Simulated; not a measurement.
Values are calculated unless marked as measured or tabulated.
Question: Coulomb parameter of the 6d shell of the seaborgium ion Sg3+ in the model configuration [Rn] 5f14 6d1 7p2, as a second difference U = [E(n + 0.5) + E(n - 0.5) - 2 E(n)] / (0.5)^2 with all orbitals relaxed. "Bare": the charge of the atom changes with n. "Screened": the 7p shell takes up the change at fixed total charge, which measures U(6d,6d) + U(7p,7p) - 2 U(6d,7p). Code: a radial shooting solver on a logarithmic mesh with Libxc functionals. Model: scalar-relativistic Kohn-Sham, SCAN, spin-unpolarised, spherical densities, finite nucleus; meta-GGA in the generalised Kohn-Sham scheme; Fermi nuclear charge, rms radius 5.97 fm (estimated from 0.836 A^(1/3) + 0.57 fm). Estimate both.

Answer: U(bare) = 10.898 eV, U(screened by 7p) = 1.229 eV, against the Slater integral F0(6d,6d) = 13.147 eV with frozen orbitals.

Timing: 5 timed runs behind this took 0.13 to 0.14 s of wall time each (median 0.14 s), on one thread (processor not recorded).
